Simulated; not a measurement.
One composition, many first guesses: Ge3H5. Multiplicity 2 throughout.

A. [H]/[Ge]=[GeH]\[GeH3]
B. [GeH2]=[Ge][GeH3]
C. [GeH2][GeH]=[GeH2]
D. [GeH]1[GeH2][GeH2]1

Task: Which start leads to the lowest structure found with PBE0/def2-TZVP, unrestricted?

Result: D (final structure: same bonds; Cs).

```json
[
 {"": "A", "first stationary point": "minimum", "final structure": "same bonds", "point group": "C1", "ΔE (kcal/mol)": "4.3"},
 {"": "B", "first stationary point": "minimum", "final structure": "same bonds", "point group": "C1", "ΔE (kcal/mol)": "4.3"},
 {"": "C", "first stationary point": "minimum", "final structure": "same bonds", "point group": "Cs", "ΔE (kcal/mol)": "8.6"},
 {"": "D", "first stationary point": "minimum", "final structure": "same bonds", "point group": "Cs", "ΔE (kcal/mol)": "0.0"}
]
```

ΔE is the electronic energy of the final structure above the lowest one found. Bonds are judged by distance (1.2 times the sum of covalent radii, 1.32 for bridging hydrogen, 1.5 where pieces are held stiffly; atoms across a flat four-ring of two O, N, S or halogen bridges, and doubly bridged s-block atoms, are not joined). A few starts can't show that the lowest structure is among them. Each isomer stands in the conformation that its start led to.
C: <S²> is 0.86 against 0.75 for a pure state.
